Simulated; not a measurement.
Relaxation of CH₄BFSi (8 atoms, charge 0, multiplicity 1), to a largest force component of 0.02 eV/Å in at most 40 steps.

Method: RKS revPBE-D4/cc-pVDZ.

```xyz
8
Properties=species:S:1:pos:R:3
C 0.153 1.122 -0.481
Si -0.431 -0.349 0.578
B 0.248 -2.043 0.275
F -0.151 -3.200 -0.204
H -0.608 1.895 -0.538
H 0.384 0.808 -1.496
H 1.049 1.572 -0.061
H -0.643 0.194 1.927
```

Problem. Where does it end, and by what steps?

Solution. It converged. After 7 steps the energy has fallen by 0.474 eV; Si2 moved furthest, 0.48 Å.

```csv
step,energy less start (eV),largest force component (eV/Å),accepted
0,0.0000,1.390,yes
1,-0.3155,1.469,yes
2,-0.4148,1.540,yes
3,-0.4566,0.924,yes
4,-0.4351,0.689,no
5,-0.4712,0.097,yes
6,-0.4733,0.031,yes
7,-0.4738,0.017,yes
```

```xyz
8
Properties=species:S:1:pos:R:3
C 0.145 1.124 -0.509
Si -0.875 -0.215 0.466
B 0.056 -1.896 0.237
F 0.219 -3.166 -0.017
H -0.436 2.069 -0.488
H 0.263 0.827 -1.570
H 1.142 1.309 -0.066
H -0.514 -0.051 1.946
```

Whether the end is a true minimum wasn't checked by a vibrational analysis.

Time of the run: 21 s on 1 thread of Arm Neoverse V1 (shared host), peak memory 0.14 GiB.
